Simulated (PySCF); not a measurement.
A series of related molecules.

All values: PBE0/pcSseg-1 (PySCF) at GFN2-xTB geometries, gas phase, one conformer each.

(1) Rank by the highest Hirshfeld charge on any atom, lowest value first.
A. `c1(C=C)c(cccc1)O[SiH3]`
B. `N(C)c1ccccc1C=C`
C. `C=CC1=CC=CC=C1OC(F)F`
D. `C=CCC1=CC=CC=C1C=C`

(2) Rank by HOMO energy, lowest first.
A. `C=Cc1ccccc1OC(F)F`
B. `c1cc(NC)c(cc1)C=C`
C. `C=Cc1ccccc1O[SiH3]`
D. `c1cccc(c1CC=C)C=C`

## Answers

(1) D (+0.050 e), B (+0.118 e), C (+0.202 e), A (+0.394 e).

(2) A (-7.10 eV), D (-6.66 eV), C (-6.38 eV), B (-5.67 eV).

All values together:

```csv
SMILES,formula,μ (D),HOMO (eV),LUMO (eV),lowest IAO charge (e),highest IAO charge (e),lowest Hirshfeld charge (e),highest Hirshfeld charge (e)
C=Cc1ccccc1O[SiH3],C8H10OSi,0.98,-6.38,-1.03,-0.587 (O),+0.868 (Si),-0.180 (O),+0.394 (Si)
C=Cc1ccccc1NC,C9H11N,1.89,-5.67,-0.73,-0.340 (N),+0.264 (H),-0.121 (N),+0.118 (H)
C=CCc1ccccc1C=C,C11H12,0.23,-6.66,-0.85,-0.329 (C),+0.153 (H),-0.104 (C),+0.050 (H)
C=Cc1ccccc1OC(F)F,C9H8F2O,3.30,-7.10,-1.45,-0.344 (O),+0.611 (C),-0.125 (F),+0.202 (C)
```

Conformers: `[CH2:1]=[CH:2][c:3]1[cH:4][cH:5][cH:6][cH:7][c:8]1[O:9][SiH3:10]` with C1–C2–C3–C4 14°, C7–C8–O9–Si10 -5°; `[CH2:1]=[CH:2][c:3]1[cH:4][cH:5][cH:6][cH:7][c:8]1[NH:9][CH3:10]` with C1–C2–C3–C4 -35°, C7–C8–N9–C10 10°; `[CH2:1]=[CH:2][CH2:3][c:4]1[cH:5][cH:6][cH:7][cH:8][c:9]1[CH:10]=[CH2:11]` with C1–C2–C3–C4 -129°, C2–C3–C4–C5 -98°, C8–C9–C10–C11 -36°; `[CH2:1]=[CH:2][c:3]1[cH:4][cH:5][cH:6][cH:7][c:8]1[O:9][CH:10]([F:11])[F:12]` with C1–C2–C3–C4 -23°, C7–C8–O9–C10 101°, C8–O9–C10–F11 -88°.

Run times: 4 timed runs behind this (PBE0/pcSseg-1 NMR shielding; inputs of 20 to 23 atoms) needed 35 s to 3.6 min of wall time each, on one thread of AMD EPYC 9R45 or Intel Xeon at 2.5 GHz (where recorded). Some hosts were shared with other jobs, which can slow a run.
